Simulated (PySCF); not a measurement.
**Identify the compound**

The spectra below were simulated for a compound C5H11NSi.

1H NMR (300 MHz, computed): δ 4.60 (s, 3H), 2.96 (s, 3H), 2.35 (m, 1H), 1.37 (m, 2H), 0.50 (m, 2H).

13C{1H} NMR (computed): δ 42.2, 33.9, 32.6, 8.2.

- GIAO PBE0/pcSseg-1 shieldings
- GFN2-xTB geometry
- code: PySCF
- rapidly exchanging positions averaged, non-relativistic, one conformer, no solvent

Referencing at the same level of theory: 1H and 13C vs TMS.

Problem. Choose the structure that fits.
A. C=N[C@@H]1C[SiH2][C@@H]1C
B. CN([SiH3])[C@]12C[C@H]1C2
C. CC1=C[C@@H]([SiH3])NC1
D. C/N=C\[C@H]1CC[SiH2]1
E. C1C[C@@H](N2CC2)[SiH2]1
F. C=N[SiH2]CC(=C)C

Solution. B. 

Rings plus π bonds: 2 (2 rings in the answer). 4 carbon signals for 5 carbons: some carbons are equivalent by symmetry or fast rotation. Carbon types of the structure: 1 × C, 1 × CH, 2 × CH2, 1 × CH3, leaving 3 H on heteroatoms. δC 42.2: methyl carbon bonded to N; the inductive effect lowers its shielding. δC 33.9, 32.6, 8.2: three-membered-ring carbon. δH 4.60: hydrogen on a silicon bonded to N. δH 2.96: hydrogen on a methyl carbon bonded to N; its carbon carries N, an electronegative neighbour. δH 2.35, 1.37, 0.50: hydrogen on a three-membered-ring carbon.

The others: C/N=C\[C@H]1CC[SiH2]1 would give 5 carbon signals, not 4; CC1=C[C@@H]([SiH3])NC1 would give 5 carbon signals, not 4; C=N[SiH2]CC(=C)C would give 5 carbon signals, not 4; C1C[C@@H](N2CC2)[SiH2]1 would give 9 signals for carbon-bound and other non-exchanging H, not 5; C=N[C@@H]1C[SiH2][C@@H]1C would give 5 carbon signals, not 4.

Shifts are as computed. Against solution values, carbons near 30 ppm lie about +3 ppm off and those near 130 ppm about +5 ppm. Of 1309 compounds with measured shifts, 239 miss one by over three times the rms of a fit or turn the order of signals round; such compounds aren't used in these exercises. Multiplicities follow the n + 1 count of equivalent neighbours, as no J values were calculated; m marks all less simple cases, F and P coupling included.

Time and hardware: 6 timed runs behind this (PBE0/pcSseg-1 NMR shielding; inputs of 18 atoms) took 23 s to 2 min of wall time each (median 55 s), on one thread of various Arm Neoverse and Intel Xeon processors. The hosts were shared with other jobs, which can slow a run.
